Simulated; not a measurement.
## Which isomer of CH3Cl3Si gives these data?

These gas-phase data were calculated for one isomer of CH3Cl3Si at BLYP-D3(BJ)/def2-SVP (harmonic, unscaled wavenumbers; equilibrium rotational constants with average atomic masses):

- rotational constants: 1.676, 1.675, 1.238 GHz
- all wavenumbers above 1500 cm⁻¹: 3064, 3063, 2967
- dipole moment: 2.09 D (PBE0/def2-TZVPD)

Candidates:

(1) `C[Si](Cl)(Cl)Cl`, a singlet
(2) `ClC[SiH](Cl)Cl`, a singlet

Q: Which candidate do the data belong to?

A: Candidate (1). No mode falls between 2000 and 2380 cm⁻¹, where the Si–H stretch of (2) would stand.

The same quantities for all candidates:

|  | rotational constants (GHz) | wavenumbers above 1500 cm⁻¹ | dipole (D) | E above the lowest, BLYP-D3(BJ)/def2-SVP (kcal/mol) |
| --- | --- | --- | --- | --- |
| (1) | 1.676, 1.675, 1.238 | 3064, 3063, 2967 | 2.09 | 0.0 |
| (2) | 2.498, 1.121, 0.8131 | 3064, 2995, 2224 | 1.31 | 41.0 |

Harmonic stretches to hydrogen usually lie a few per cent above observed fundamentals. Each candidate is one conformer. Programs: an electronic-structure code.

Run times: 6 timed runs behind this (inputs of 8 atoms) needed 3.3 to 25 s of wall time each (median 5.6 s), on 2 threads of AMD EPYC 9R45 (Zen 5). The hosts were shared, so the times are rough. The program was a development build.
